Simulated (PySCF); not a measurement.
CH6O3Si2, SMILES O([SiH2][SiH2]O)C=O.

Coordinates come from a PBE0-D3(BJ)/def2-SVP optimisation. The structure was generated by enumeration, and PubChem lists no compound with its InChIKey, so it may never have been made. One conformer was computed; it need not be the lowest.

Two levels are set side by side: TDA-PBE/def2-SVPD (PySCF) and TDA-CAM-B3LYP/def2-SVPD (PySCF). Vertical, same geometry. The lowest singlet is HOMO→LUMO 98 % with PBE and HOMO−2→LUMO 54 %, HOMO−2→LUMO+1 23 %, HOMO−1→LUMO 11 % with the other functional; states are paired by order. Differences are taken from unrounded values.

| quantity | TDA-PBE |
|---|---|
| lowest singlet excitation (eV) | 4.87 |
| lowest triplet excitation (TDA) (eV) | 4.74 |

Question: These are the TDA-PBE values. What does TDA-CAM-B3LYP give? (An estimate is asked for; the answer gives what the named calculation found.)

Answer: 
```tsv
quantity	TDA-CAM-B3LYP	TDA-PBE minus TDA-CAM-B3LYP
lowest singlet excitation (eV)	5.94	-1.07
lowest triplet excitation (TDA) (eV)	5.40	-0.66
```

A lower first singlet is the usual sign of a functional without exact exchange. Differences between two approximate levels are no errors against the true value.

Rough cost on one machine, each run with all the roots and properties that it gave: TDA-CAM-B3LYP against TDA-PBE about 5 times.
